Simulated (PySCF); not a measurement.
An unknown is described by computed data only.

Elements present: C, H and N. Monoisotopic mass: 94.0531 u.

| Item | Value |
| --- | --- |
| UV, strongest line | among the 10 lowest singlet transitions: S10 at 7.47 eV (166 nm, f = 0.420) [TDDFT B3LYP/def2-SVPD] |
| Rotational structure | rotational constants A, B, C: 5.917, 2.762, 1.905 GHz [PBE0-D3(BJ)/def2-SVP] |
| NMR, other nuclei | isotropic shieldings of nuclei other than C and H, by class: -80 (2 N) ppm [GIAO B3LYP/pcSseg-2] |
| Couplings | largest of the computed one-bond spin–spin couplings (means over like bonds): 13C–1H +186.9 (×2), 13C–1H +175.3, 13C–1H +134.9 (×3), 13C–13C +65.1, 13C–13C +57.5 (×2), 15N–13C +3.0 (×2), 15N–13C +0.6 (×2) Hz [B3LYP/pcJ-1, spin–dipole term left out for some pairs] |
| UV, first state | lowest singlet excitation: 4.17 eV (297 nm, f = 0.004) [TDDFT B3LYP/def2-SVPD] |
| 13C NMR | chemical shifts (computed TMS as zero) by class: 182.3 (1 C), 167.3 (2 C), 126.5 (1 C), 29.3 (1 C) ppm [GIAO B3LYP/pcSseg-2] |
| 1H NMR | chemical shifts (computed TMS as zero) by class: 8.72 (2 H), 6.96 (1 H), 2.77 (3 H) ppm [GIAO B3LYP/pcSseg-2] |
| Dipole | 1.69 D [B3LYP/def2-SVPD] |
| Triplet | lowest triplet excitation (Tamm–Dancoff): 3.69 eV [TDA B3LYP/def2-SVPD] |
| Valence photoelectron | vertical ionisation energy: 9.27 eV [ΔSCF B3LYP/def2-SVPD] |

The electronic properties come from PySCF, for the isolated species, density fitting. Levels stand in brackets. Isolated species at its PBE0-D3(BJ)/def2-SVP geometry, gas phase. Each NMR value is the plain mean over a class of atoms that symmetry, rotation or inversion makes alike.

Q: Which formula fits the mass and the elements?

A: C5H6N2 (calculated 94.0531). No other formula that holds each of these elements comes within 0.0003 u with a fitting electron parity and a possible valence count.

Q: What is the compound? Reason from the data.

A: Numbering: `[CH3:1][c:2]1[n:3][cH:4][cH:5][cH:6][n:7]1`. Its formula, C5H6N2, gives 4 degrees of unsaturation: 1 ring and 3 π bonds in the structure found (Kekulé form). 5 carbons fall into 4 classes; from least to most shielded: substituted aromatic carbon [C2] (182.3 ppm), aromatic CH next to a ring nitrogen [C4/C6] (167.3 ppm, 2 C), aromatic CH carbon [C5] (126.5 ppm), benzylic-type carbon [C1] (29.3 ppm). Hydrogen classes from least to most shielded: 2 H on 2 like atoms (aromatic CH next to a ring nitrogen), C4/C6 (8.72 ppm), 1 H on an aromatic CH carbon, C5 (6.96 ppm), 3 H on a benzylic-type carbon, C1 (2.77 ppm). The other shieldings belong to: -80 ppm, pyridine-type nitrogen [N3/N7]. The couplings run between: +186.9 Hz, aromatic CH next to a ring nitrogen [C4] and its hydrogen (with 1 like pair); +175.3 Hz, aromatic CH carbon [C5] and its hydrogen; +134.9 Hz, benzylic-type carbon [C1] and its hydrogen (with 2 like pairs); +65.1 Hz, benzylic-type carbon [C1] and substituted aromatic carbon [C2]; +57.5 Hz, aromatic CH next to a ring nitrogen [C4] and aromatic CH carbon [C5] (with 1 like pair); +3.0 Hz, pyridine-type nitrogen [N3] and substituted aromatic carbon [C2] (with 1 like pair); +0.6 Hz, pyridine-type nitrogen [N3] and aromatic CH next to a ring nitrogen [C4] (with 1 like pair). S1 is mainly HOMO→LUMO (weight 1.00); the largest Löwdin shares of the orbital it empties are 0.35 on each of 2 atoms of one kind (pyridine-type nitrogen) and 0.07 on each of 2 atoms of one kind (aromatic CH next to a ring nitrogen), of the orbital it fills 0.22 on each of 2 atoms of one kind (aromatic CH next to a ring nitrogen) and 0.18 on each of 2 atoms of one kind (pyridine-type nitrogen). The optimised geometry has point group Cs and is an asymmetric top. Structure: `Cc1ncccn1` (2-methylpyrimidine). Computed isomers that give other values at the same levels: `C=Cn1ccnc1` (rotational constant A: 8.332 GHz; this holds for the one conformer computed). The assignments are read from this structure; whether some other isomer fits the data as well wasn't checked.

Wall times with 13 atoms in the input: B3LYP/pcJ-1 indirect spin-spin coupling, 29 s; PBE0-D3(BJ)/def2-SVP geometry optimisation (2 runs), 13 to 45 s each; B3LYP/pcSseg-2 NMR shielding, 39 s; TDDFT B3LYP/def2-SVPD, 59 s. They ran on one thread (processor not recorded). This isn't a like-for-like benchmark.
